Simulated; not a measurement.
Several starts with the same atoms were relaxed. GeH2F2. Multiplicity 1 throughout.

Calculation: PBE/def2-TZVP, restricted.

|  | start | first stationary point | final structure | point group | ΔE (kcal/mol) |
|---|---|---|---|---|---|
| A | square planar, trans F/H, F/H | first-order saddle (C2v; four-coordinate with largest angles of 172° and 172°, trans F/H, F/H; against the end: Ge–H 1.59 against 1.54 Å; sorted bond angles differing by up to 64°) | same bonds, tetrahedral | C2v | 0.0 |
| B | square pyramidal with the centre at the apex | first-order saddle (C2v; four-coordinate with largest angles of 172° and 172°, trans F/H, F/H; against the end: Ge–H 1.59 against 1.54 Å; sorted bond angles differing by up to 64°) | same bonds, tetrahedral | C2v | 0.0 |
| C | square planar, trans F/H, F/H | first-order saddle (C2v; four-coordinate with largest angles of 172° and 172°, trans F/H, F/H; against the end: Ge–H 1.59 against 1.54 Å; sorted bond angles differing by up to 64°) | same bonds, tetrahedral | C2v | 0.0 |
| D | seesaw, trans F/F | minimum | same bonds, tetrahedral | C2v | 0.0 |
| E | trigonal monopyramidal, F at the apex | minimum | same bonds, tetrahedral | C2v | 0.0 |
| F | trigonal monopyramidal, H at the apex | minimum | same bonds, tetrahedral | C2v | 0.0 |
| G | tetrahedral | minimum | same bonds, tetrahedral | C2v | 0.0 |
| H | seesaw, trans H/H | minimum | same bonds, tetrahedral | C2v | 0.0 |
| I | square pyramidal with the centre at the apex | first-order saddle (C2v; four-coordinate with largest angles of 172° and 172°, trans F/H, F/H; against the end: Ge–H 1.59 against 1.54 Å; sorted bond angles differing by up to 64°) | same bonds, tetrahedral | C2v | 0.0 |

A symmetric start tends to keep its symmetry and may stop on a saddle point; such points were followed down their imaginary modes. ΔE is the electronic energy of the final structure above the lowest one found. Bonds are judged by distance (1.2 times the sum of covalent radii, 1.32 for bridging hydrogen, 1.5 where pieces are held stiffly; atoms across a flat four-ring of two O, N, S or halogen bridges, and doubly bridged s-block atoms, are not joined). A few starts can't show that the lowest structure is among them.
